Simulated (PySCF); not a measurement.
## Field gradients at the hydrogen positions

Compound: C6H11OP.
Z-matrix (Å and degrees, GFN2-xTB geometry), rows numbered from 1:
```
C 
P   1  1.8485
C   2  1.8616  1   98.75
C   3  1.5304  2  109.80  1  -161.03
C   4  1.5127  3  111.11  2    64.64
O   5  1.2051  4  122.44  3   118.92
C   5  1.5127  4  115.11  3   -60.50
C   7  1.5304  5  111.09  4    60.54
H   1  1.0883  2  108.84  3   168.97
H   1  1.0888  2  111.66  3    47.94
H   1  1.0884  2  108.85  3   -73.13
H   3  1.0942  2  110.19  1   -39.44
H   3  1.0929  2  108.80  1    79.04
H   4  1.0933  3  109.31  2   -55.24
H   4  1.0928  3  110.34  2  -174.79
H   7  1.0934  5  108.65  4   -59.73
H   7  1.0927  5  108.64  4  -177.92
H   8  1.0942  2  110.18  1    39.46
H   8  1.0929  2  108.79  1   -79.02
```

Level: PBE0/pcSseg-1 (PySCF, non-relativistic); Q(2H) = 0.00286 b; rigid geometry, the same for H and D, with no vibrational averaging.

Question: Rank these positions by the coupling χzz of a deuteron there, largest first.
A. H11 (methyl hydrogen)
B. H17 (methylene hydrogen)
C. H19 (methylene hydrogen)

Answer: A (213 kHz), C (205 kHz), B (201 kHz).

Q: Tabulate Vzz, the asymmetry η and χzz = 234.96 MHz × Q × Vzz for every hydrogen position.

A: 
| atom | bonded to | bond length (Å) | Vzz (au) | η | χzz (kHz) |
| --- | --- | --- | --- | --- | --- |
| H9 | C1 | 1.088 | 0.3166 | 0.01 | 213 |
| H10 | C1 | 1.089 | 0.3145 | 0.01 | 211 |
| H11 | C1 | 1.088 | 0.3165 | 0.01 | 213 |
| H12 | C3 | 1.094 | 0.3002 | 0.02 | 202 |
| H13 | C3 | 1.093 | 0.3056 | 0.02 | 205 |
| H14 | C4 | 1.093 | 0.2991 | 0.02 | 201 |
| H15 | C4 | 1.093 | 0.2994 | 0.01 | 201 |
| H16 | C7 | 1.093 | 0.2990 | 0.02 | 201 |
| H17 | C7 | 1.093 | 0.2995 | 0.01 | 201 |
| H18 | C8 | 1.094 | 0.3002 | 0.02 | 202 |
| H19 | C8 | 1.093 | 0.3056 | 0.02 | 205 |

Geometry: GFN2-xTB, one conformer, isolated molecule. GFN2-xTB bond lengths can be off by several hundredths of an ångström, more for odd bonds, and the gradients follow them. The small basis limits the accuracy of the gradients.

The PBE0/pcSseg-1 NMR shielding run behind this (19 atoms in its input) took 55 s of wall time on one thread of Arm Neoverse N1, with a peak memory of 0.88 GiB. The host was shared, so the time is rough.
